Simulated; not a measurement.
Results of a calculation; reference values are marked as such.
Q: Isoelectronic series with 49 electrons, each ion in its NIST ground configuration. Level of theory: Dirac Kohn-Sham, PBE, spin-unpolarised, spherical densities, finite nucleus; open shells fill j = l - 1/2 first; Fermi nuclear charge, rms radius of each element as measured or else 0.836 A^(1/3) + 0.57 fm (a radial shooting solver on a logarithmic mesh with Libxc functionals). Total energies (hartree) and orbital eigenvalues (eV) (* marks an orbital that is empty in some or all of the ions):

| ion | configuration | E (hartree) | 5p3/2* | 5p1/2* | 5s1/2* |
|---|---|---|---|---|---|
| In | [Kr] 4d10 5s2 5p1 | -5883.07948 | -2.3460 | -2.6409 | -8.0945 |
| La8+ | [Kr] 4d10 5s2 5p1 | -8481.7802 | -109.3791 | -113.0738 | -130.4984 |
| Tb16+ | [Kr] 4d10 4f3 | -11634.3302 | -287.8863 | -298.3692 | -326.4211 |
| Ta24+ | [Kr] 4d10 4f3 | -15377.8634 | -548.9164 | -572.9392 | -613.0171 |
| Tl32+ | [Kr] 4d10 4f3 | -19755.3357 | -884.8234 | -932.1671 | -985.0289 |
| Bk48+ | [Kr] 4d10 4f3 | -30687.5462 | -1782.834 | -1927.534 | -2008.794 |

Estimate the row of Ac40+ ([Kr] 4d10 4f3).

A: E (hartree) -24829.3202; 5p3/2* -1295.809; 5p1/2* -1381.054; 5s1/2* -1447.620.

Timing: 7 timed runs behind this took 0.09 to 0.11 s of wall time each (median 0.1 s), on one thread (processor not recorded).
